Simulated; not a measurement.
Species: Si29H30(Cl)6 nanodot, groups spread as far apart as possible (charge 0, multiplicity 1).

The numbers are results of PBE-D3(BJ)/def2-SVP run with an electronic-structure code, not measurements. No frequencies were computed at this level.

Input:
```yaml
crystal:
  periodic: [false, false, false]
  atoms:
    - { symbol: Si, position_ang: [0.025226, 0.0, 0.0] }
    - { symbol: Si, position_ang: [-1.341305, -1.399674, 1.401647] }
    - { symbol: Si, position_ang: [-1.3413, 1.399688, -1.401638] }
    - { symbol: Si, position_ang: [1.386456, -1.380292, -1.439269] }
    - { symbol: Si, position_ang: [1.38648, 1.380278, 1.439259] }
    - { symbol: Si, position_ang: [-2.691017, -2.71237, -0.076849] }
    - { symbol: Si, position_ang: [-2.701024, -0.083353, -2.704527] }
    - { symbol: Si, position_ang: [-2.701004, 0.083381, 2.704546] }
    - { symbol: Si, position_ang: [-2.690988, 2.712398, 0.076868] }
    - { symbol: Si, position_ang: [-0.057641, -2.746048, -2.75819] }
    - { symbol: Si, position_ang: [0.076201, -2.760264, 2.761905] }
    - { symbol: Si, position_ang: [0.076211, 2.760263, -2.761906] }
    - { symbol: Si, position_ang: [-0.057593, 2.746048, 2.75819] }
    - { symbol: Si, position_ang: [2.703204, -2.698266, 0.071978] }
    - { symbol: Si, position_ang: [2.749324, 0.064428, -2.766746] }
    - { symbol: Si, position_ang: [2.749342, -0.064457, 2.766727] }
    - { symbol: Si, position_ang: [2.703232, 2.698238, -0.071996] }
    - { symbol: Si, position_ang: [-4.132523, -1.496747, -1.483553] }
    - { symbol: Si, position_ang: [-4.132497, 1.496791, 1.483582] }
    - { symbol: Si, position_ang: [-1.466146, -4.128864, -1.501835] }
    - { symbol: Si, position_ang: [-1.479258, -1.499273, -4.131657] }
    - { symbol: Si, position_ang: [-1.479214, 1.499288, 4.131667] }
    - { symbol: Si, position_ang: [-1.466092, 4.12888, 1.501846] }
    - { symbol: Si, position_ang: [1.491553, -4.130845, 1.496427] }
    - { symbol: Si, position_ang: [1.489922, -1.490586, 4.131654] }
    - { symbol: Si, position_ang: [1.489909, 1.49057, -4.131664] }
    - { symbol: Si, position_ang: [1.491586, 4.130829, -1.496438] }
    - { symbol: Si, position_ang: [4.125172, -1.479249, 1.503287] }
    - { symbol: Si, position_ang: [4.125177, 1.479206, -1.503316] }
    - { symbol: H, position_ang: [0.809645, -3.590055, -3.603303] }
    - { symbol: H, position_ang: [-0.793169, -3.605562, 3.603226] }
    - { symbol: H, position_ang: [-0.793156, 3.605571, -3.603221] }
    - { symbol: H, position_ang: [0.809708, 3.590047, 3.603297] }
    - { symbol: H, position_ang: [3.599684, -0.789864, -3.620052] }
    - { symbol: H, position_ang: [3.599718, 0.789827, 3.620027] }
    - { symbol: H, position_ang: [-4.850009, -2.411712, -2.395117] }
    - { symbol: H, position_ang: [-5.242769, -0.822102, -0.800799] }
    - { symbol: H, position_ang: [-5.242755, 0.822157, 0.800836] }
    - { symbol: H, position_ang: [-4.849967, 2.411762, 2.395151] }
    - { symbol: H, position_ang: [-2.378074, -4.850195, -2.410712] }
    - { symbol: H, position_ang: [-0.776158, -5.237258, -0.833518] }
    - { symbol: H, position_ang: [-2.386367, -2.411819, -4.853101] }
    - { symbol: H, position_ang: [-0.790896, -0.82684, -5.237706] }
    - { symbol: H, position_ang: [-2.386307, 2.411844, 4.853117] }
    - { symbol: H, position_ang: [-0.790851, 0.826849, 5.237711] }
    - { symbol: H, position_ang: [-2.378007, 4.85022, 2.410728] }
    - { symbol: H, position_ang: [-0.776097, 5.237266, 0.833523] }
    - { symbol: H, position_ang: [0.809288, -5.240952, 0.823359] }
    - { symbol: H, position_ang: [2.399922, -4.849893, 2.411] }
    - { symbol: H, position_ang: [0.807179, -0.807591, 5.235307] }
    - { symbol: H, position_ang: [2.394698, -2.398406, 4.85995] }
    - { symbol: H, position_ang: [0.807151, 0.807583, -5.235313] }
    - { symbol: H, position_ang: [2.394689, 2.398381, -4.859967] }
    - { symbol: H, position_ang: [0.809337, 5.240943, -0.823365] }
    - { symbol: H, position_ang: [2.399956, 4.849868, -2.411016] }
    - { symbol: H, position_ang: [4.848661, -2.389769, 2.413349] }
    - { symbol: H, position_ang: [5.23548, -0.792386, 0.834973] }
    - { symbol: H, position_ang: [5.235483, 0.792331, -0.83501] }
    - { symbol: H, position_ang: [4.848669, 2.389718, -2.413383] }
    - { symbol: Cl, position_ang: [-3.85369, -3.88636, 1.179561] }
    - { symbol: Cl, position_ang: [3.877591, 3.872708, 1.180895] }
    - { symbol: Cl, position_ang: [-3.853658, 3.8864, -1.179534] }
    - { symbol: Cl, position_ang: [3.877542, -3.872748, -1.180922] }
    - { symbol: Cl, position_ang: [-3.877088, 1.16909, -3.869126] }
    - { symbol: Cl, position_ang: [-3.877074, -1.16905, 3.869153] }
basis:
  gaussian: { orbitals: def2-svp }
hamiltonian:
  xc: pbe
  dispersion: d3bj
relax:
  max_steps: 150
  f_tol: 0.02
scf:
  lower_state_search: "off"
```

Output:

```
Functional definition: PBE
these checks for a lower state are left out or cut short: stability, starts, cluster_reference, orbital_swaps, neighbouring_geometries, increment
8594 factors; their error is unknown
mean field evaluation 1: about -303842.7674 eV, gradient 4.3e1 eV
mean field evaluation 2: about -303836.5142 eV, gradient 6.4e1 eV
mean field evaluation 4: about -303850.1182 eV, gradient 8.5e0 eV
mean field evaluation 8: about -303850.3847 eV, gradient 1.1e0 eV
mean field evaluation 16: about -303849.4394 eV, gradient 6.0e-3 eV
mean field -303849.43935494 eV, -11166.2609397467 hartree, gradient 9.1e-6 eV, S^2 0.000000; 0 other end points of the search recorded, 0 dependent functions left out
reference -303849.43945200 eV, -11166.2609433138 hartree; 269, 269 occupied and 511, 511 virtual orbitals, 8594 factors
relax step   1: F+E_penalty+E_count = -303855.19733933 eV  Δ(F+E_penalty+E_count) = +0.000e0 eV  max|allowed force component| = 5.986e-1 eV/Å  Δτ_max = 0.0000 Å  (24 SCF iters, accepted)
these checks for a lower state are left out or cut short: stability, starts, cluster_reference, orbital_swaps, neighbouring_geometries, increment
8594 factors; their error is unknown
mean field evaluation 32: about -303850.2479 eV, gradient 3.8e-1 eV
mean field -303850.24824467 eV, -11166.2906658962 hartree, gradient 3.1e-6 eV, S^2 0.000000; 0 other end points of the search recorded, 0 dependent functions left out
reference -303850.24834061 eV, -11166.2906694218 hartree; 269, 269 occupied and 511, 511 virtual orbitals, 8594 factors
relax step   2: F+E_penalty+E_count = -303856.08070146 eV  Δ(F+E_penalty+E_count) = -8.834e-1 eV  max|allowed force component| = 3.542e-1 eV/Å  Δτ_max = 0.1940 Å  (27 SCF iters, accepted)
these checks for a lower state are left out or cut short: stability, starts, cluster_reference, orbital_swaps, neighbouring_geometries, increment
8594 factors; their error is unknown
mean field -303850.44154483 eV, -11166.2977695460 hartree, gradient 2.2e-6 eV, S^2 0.000000; 0 other end points of the search recorded, 0 dependent functions left out
reference -303850.44164099 eV, -11166.2977730796 hartree; 269, 269 occupied and 511, 511 virtual orbitals, 8594 factors
relax step   3: F+E_penalty+E_count = -303856.28997495 eV  Δ(F+E_penalty+E_count) = -2.093e-1 eV  max|allowed force component| = 1.113e-1 eV/Å  Δτ_max = 0.0642 Å  (23 SCF iters, accepted)
these checks for a lower state are left out or cut short: stability, starts, cluster_reference, orbital_swaps, neighbouring_geometries, increment
8594 factors; their error is unknown
mean field -303850.44544397 eV, -11166.2979128366 hartree, gradient 3.2e-6 eV, S^2 0.000000; 0 other end points of the search recorded, 0 dependent functions left out
reference -303850.44554019 eV, -11166.2979163727 hartree; 269, 269 occupied and 511, 511 virtual orbitals, 8594 factors
relax step   4: F+E_penalty+E_count = -303856.30724541 eV  Δ(F+E_penalty+E_count) = -1.727e-2 eV  max|allowed force component| = 3.656e-2 eV/Å  Δτ_max = 0.0358 Å  (22 SCF iters, accepted)
these checks for a lower state are left out or cut short: stability, starts, cluster_reference, orbital_swaps, neighbouring_geometries, increment
8594 factors; their error is unknown
mean field -303850.44022572 eV, -11166.2977210695 hartree, gradient 2.9e-6 eV, S^2 0.000000; 0 other end points of the search recorded, 0 dependent functions left out
reference -303850.44032196 eV, -11166.2977246062 hartree; 269, 269 occupied and 511, 511 virtual orbitals, 8594 factors
relax step   5: F+E_penalty+E_count = -303856.31252483 eV  Δ(F+E_penalty+E_count) = -5.279e-3 eV  max|allowed force component| = 1.007e-2 eV/Å  Δτ_max = 0.0313 Å  (21 SCF iters, accepted)
Total energy: -303856.31262107 eV, -11166.5135276183 hartree
Atom 0 at     0.002751     0.000000     0.000000 Å, force    -0.007591    -0.000007     0.000002 eV/Å
Atom 1 at    -1.339801    -1.362990     1.361035 Å, force    -0.002001    -0.002614    -0.000063 eV/Å
Atom 2 at    -1.339797     1.363003    -1.361026 Å, force    -0.002040     0.002652     0.000029 eV/Å
Atom 3 at     1.356387    -1.344729    -1.365435 Å, force    -0.000928     0.002446     0.000428 eV/Å
Atom 4 at     1.356410     1.344715     1.365426 Å, force    -0.000920    -0.002447    -0.000431 eV/Å
Atom 5 at    -2.688116    -2.716432    -0.014890 Å, force     0.005298     0.009055    -0.006131 eV/Å
Atom 6 at    -2.689226    -0.023858    -2.703578 Å, force     0.004206    -0.007455     0.008467 eV/Å
Atom 7 at    -2.689207     0.023883     2.703595 Å, force     0.004192     0.007438    -0.008486 eV/Å
Atom 8 at    -2.688088     2.716463     0.014911 Å, force     0.005305    -0.009031     0.006144 eV/Å
Atom 9 at     0.022943    -2.733663    -2.722117 Å, force    -0.002279    -0.006456    -0.004752 eV/Å
Atom 10 at    -0.002628    -2.726198     2.738390 Å, force     0.005910    -0.001177     0.000903 eV/Å
Atom 11 at    -0.002617     2.726198    -2.738390 Å, force     0.005902     0.001181    -0.000904 eV/Å
Atom 12 at     0.022991     2.733663     2.722116 Å, force    -0.002276     0.006478     0.004757 eV/Å
Atom 13 at     2.694325    -2.691598     0.022537 Å, force    -0.004790     0.006932     0.008786 eV/Å
Atom 14 at     2.730186     0.002140    -2.726499 Å, force     0.000811     0.003687    -0.000246 eV/Å
Atom 15 at     2.730204    -0.002169     2.726480 Å, force     0.000822    -0.003677     0.000253 eV/Å
Atom 16 at     2.694354     2.691570    -0.022554 Å, force    -0.004791    -0.006934    -0.008798 eV/Å
Atom 17 at    -4.080217    -1.471405    -1.459848 Å, force    -0.000761     0.007650     0.004748 eV/Å
Atom 18 at    -4.080191     1.471448     1.459876 Å, force    -0.000757    -0.007677    -0.004752 eV/Å
Atom 19 at    -1.444967    -4.093573    -1.470002 Å, force     0.005652    -0.000655     0.000490 eV/Å
Atom 20 at    -1.445105    -1.478740    -4.081023 Å, force     0.005816     0.000893    -0.003137 eV/Å
Atom 21 at    -1.445062     1.478753     4.081031 Å, force     0.005814    -0.000900     0.003149 eV/Å
Atom 22 at    -1.444914     4.093591     1.470014 Å, force     0.005666     0.000623    -0.000496 eV/Å
Atom 23 at     1.462083    -4.083964     1.474168 Å, force    -0.007077    -0.003589    -0.000814 eV/Å
Atom 24 at     1.474511    -1.470303     4.085826 Å, force    -0.004633     0.005589     0.000923 eV/Å
Atom 25 at     1.474499     1.470287    -4.085836 Å, force    -0.004628    -0.005589    -0.000935 eV/Å
Atom 26 at     1.462116     4.083948    -1.474179 Å, force    -0.007081     0.003587     0.000831 eV/Å
Atom 27 at     4.094457    -1.463977     1.467741 Å, force     0.002402     0.003940    -0.001018 eV/Å
Atom 28 at     4.094462     1.463934    -1.467770 Å, force     0.002406    -0.003945     0.001033 eV/Å
Atom 29 at     0.921211    -3.590642    -3.580997 Å, force    -0.003503     0.000103    -0.001775 eV/Å
Atom 30 at    -0.906183    -3.581695     3.591598 Å, force     0.003486     0.001385     0.000718 eV/Å
Atom 31 at    -0.906167     3.581705    -3.591593 Å, force     0.003487    -0.001391    -0.000713 eV/Å
Atom 32 at     0.921274     3.590633     3.580990 Å, force    -0.003512    -0.000120     0.001776 eV/Å
Atom 33 at     3.587524    -0.900367    -3.581249 Å, force    -0.001381     0.007949    -0.003604 eV/Å
Atom 34 at     3.587559     0.900330     3.581225 Å, force    -0.001394    -0.007960     0.003592 eV/Å
Atom 35 at    -4.710309    -2.438330    -2.431151 Å, force     0.003645    -0.004653    -0.003635 eV/Å
Atom 36 at    -5.169304    -0.742669    -0.728174 Å, force    -0.004472     0.000252     0.001912 eV/Å
Atom 37 at    -5.169291     0.742724     0.728210 Å, force    -0.004468    -0.000247    -0.001912 eV/Å
Atom 38 at    -4.710266     2.438378     2.431185 Å, force     0.003639     0.004665     0.003646 eV/Å
Atom 39 at    -2.429952    -4.716101    -2.429538 Å, force    -0.003746     0.004928    -0.004407 eV/Å
Atom 40 at    -0.740855    -5.195331    -0.732052 Å, force     0.000006    -0.003960     0.003628 eV/Å
Atom 41 at    -2.430685    -2.432793    -4.711261 Å, force    -0.002069    -0.002866     0.005707 eV/Å
Atom 42 at    -0.738442    -0.734213    -5.177263 Å, force     0.001165     0.002598    -0.002729 eV/Å
Atom 43 at    -2.430627     2.432816     4.711274 Å, force    -0.002079     0.002877    -0.005698 eV/Å
Atom 44 at    -0.738399     0.734220     5.177266 Å, force     0.001170    -0.002602     0.002738 eV/Å
Atom 45 at    -2.429886     4.716130     2.429556 Å, force    -0.003751    -0.004927     0.004413 eV/Å
Atom 46 at    -0.740795     5.195341     0.732058 Å, force     0.000006     0.003959    -0.003628 eV/Å
Atom 47 at     0.757361    -5.185577     0.735807 Å, force    -0.001865    -0.002843    -0.001468 eV/Å
Atom 48 at     2.451840    -4.708786     2.427197 Å, force     0.004105     0.005323     0.004531 eV/Å
Atom 49 at     0.762577    -0.751139     5.196734 Å, force     0.000881     0.001062     0.004010 eV/Å
Atom 50 at     2.446924    -2.444067     4.707741 Å, force     0.004625    -0.005203    -0.006187 eV/Å
Atom 51 at     0.762550     0.751131    -5.196740 Å, force     0.000882    -0.001061    -0.004006 eV/Å
Atom 52 at     2.446917     2.444042    -4.707758 Å, force     0.004621     0.005200     0.006191 eV/Å
Atom 53 at     0.757411     5.185569    -0.735812 Å, force    -0.001866     0.002841     0.001467 eV/Å
Atom 54 at     2.451873     4.708760    -2.427214 Å, force     0.004113    -0.005319    -0.004540 eV/Å
Atom 55 at     4.721639    -2.449876     2.423015 Å, force    -0.004351    -0.004100     0.003783 eV/Å
Atom 56 at     5.192850    -0.755095     0.728522 Å, force     0.002965     0.001100    -0.001891 eV/Å
Atom 57 at     5.192854     0.755040    -0.728559 Å, force     0.002959    -0.001096     0.001887 eV/Å
Atom 58 at     4.721648     2.449827    -2.423048 Å, force    -0.004349     0.004105    -0.003787 eV/Å
Atom 59 at    -3.861539    -3.943502     1.233349 Å, force    -0.006920    -0.008203     0.002291 eV/Å
Atom 60 at     3.867345     3.874194     1.277561 Å, force     0.007466     0.010070     0.002178 eV/Å
Atom 61 at    -3.861511     3.943576    -1.233286 Å, force    -0.006914     0.008168    -0.002323 eV/Å
Atom 62 at     3.867295    -3.874234    -1.277588 Å, force     0.007463    -0.010068    -0.002175 eV/Å
Atom 63 at    -3.868751     1.218652    -3.931340 Å, force    -0.003847     0.000492    -0.006186 eV/Å
Atom 64 at    -3.868732    -1.218648     3.931333 Å, force    -0.003847    -0.000453     0.006215 eV/Å
Dipole moment:     0.324932    -0.000004     0.000001 e Å
Checks for a lower state left out: stability, starts, cluster_reference, orbital_swaps, neighbouring_geometries, increment
```

Cost: very roughly 14 core-minutes.
